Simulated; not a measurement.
Input (SVWN5/def2-TZVP):

Input:
```yaml
crystal:
  periodic: [false, false, false]
  atoms:
    - {symbol: In, position_ang: [0.31311130, -0.00154110, 0.37595852]}
    - {symbol: Cl, position_ang: [1.11286356, 0.35742091, -1.84301345]}
    - {symbol: Cl, position_ang: [-2.01536082, -0.35297892, 0.75936830]}
basis:
  gaussian:
    orbitals: def2-TZVP
hamiltonian:
  xc: {name: SVWN5}
magnetization: {spin_polarized: true, initial_magnetization: 1}
relax: {f_tol: 0.003, max_steps: 100}
```

Output:

```
WARN dft: RAYON_NUM_THREADS=1 ignored (pool sized by the plan → 1); use --threads N
Functional definition: SVWN5
integrals: 0.05 GiB planned
900 factors; their error is unknown
mean field: 0.42 GiB planned
mean field evaluation 1: about -30131.2299 eV, gradient 2.0e1 eV
mean field evaluation 2: about -30120.4117 eV, gradient 4.9e1 eV
mean field evaluation 4: about -30133.2668 eV, gradient 2.5e0 eV
mean field evaluation 8: about -30133.2992 eV, gradient 3.7e-2 eV
mean field evaluation 16: about -30133.2940 eV, gradient 1.8e-5 eV
mean field -30133.29400867 eV, -1107.3781297385 hartree, gradient 1.4e-5 eV, S^2 0.751138; 3 other end points of the search recorded, 0 dependent functions left out
the calculation of the forces begins
reference -30133.29404936 eV, -1107.3781312336 hartree; 28, 27 occupied and 96, 97 virtual orbitals, 900 factors
relax step   1: F+E_penalty+E_count = -30133.29400867 eV  Δ(F+E_penalty+E_count) = +0.000e0 eV  max|allowed force component| = 4.555e-1 eV/Å  Δτ_max = 0.0000 Å  (76 SCF iters, accepted)
these checks for a lower state are left out or cut short: starts, cluster_reference, orbital_swaps, neighbouring_geometries, increment
integrals: 0.05 GiB planned
900 factors; their error is unknown
mean field: 0.42 GiB planned
mean field evaluation 32: about -30133.3230 eV, gradient 3.3e-2 eV
mean field -30133.31638362 eV, -1107.3789520027 hartree, gradient 1.2e-5 eV, S^2 0.751092; 0 other end points of the search recorded, 0 dependent functions left out
the calculation of the forces begins
reference -30133.31642406 eV, -1107.3789534886 hartree; 28, 27 occupied and 96, 97 virtual orbitals, 900 factors
relax step   2: F+E_penalty+E_count = -30133.31638362 eV  Δ(F+E_penalty+E_count) = -2.237e-2 eV  max|allowed force component| = 2.058e-2 eV/Å  Δτ_max = 0.0338 Å  (30 SCF iters, accepted)
these checks for a lower state are left out or cut short: starts, cluster_reference, orbital_swaps, neighbouring_geometries, increment
integrals: 0.05 GiB planned
900 factors; their error is unknown
mean field: 0.42 GiB planned
mean field -30133.31642353 eV, -1107.3789534692 hartree, gradient 8.2e-5 eV, S^2 0.751093; 0 other end points of the search recorded, 0 dependent functions left out
the calculation of the forces begins
reference -30133.31646397 eV, -1107.3789549554 hartree; 28, 27 occupied and 96, 97 virtual orbitals, 900 factors
relax step   3: F+E_penalty+E_count = -30133.31642353 eV  Δ(F+E_penalty+E_count) = -3.990e-5 eV  max|allowed force component| = 8.066e-4 eV/Å  Δτ_max = 0.0018 Å  (22 SCF iters, accepted)
integrals: 0.05 GiB planned
900 factors; their error is unknown
mean field: 0.42 GiB planned
mean field -30133.31642353 eV, -1107.3789534692 hartree, gradient 8.2e-5 eV, S^2 0.751093; 1 other end points of the search recorded, 0 dependent functions left out
the calculation of the forces begins
reference -30133.31646397 eV, -1107.3789549554 hartree; 28, 27 occupied and 96, 97 virtual orbitals, 900 factors
Total energy: -30133.31646397 eV, -1107.3789549554 hartree
Atom 0 at     0.295416    -0.001454     0.354711 Å, force    -0.000672     0.000003    -0.000807 eV/Å
Atom 1 at     1.099766     0.352394    -1.814133 Å, force     0.000327    -0.000004     0.000410 eV/Å
Atom 2 at    -1.984568    -0.348039     0.751735 Å, force     0.000344     0.000000     0.000396 eV/Å
Dipole moment:     0.285654    -0.001406     0.342990 e Å
```
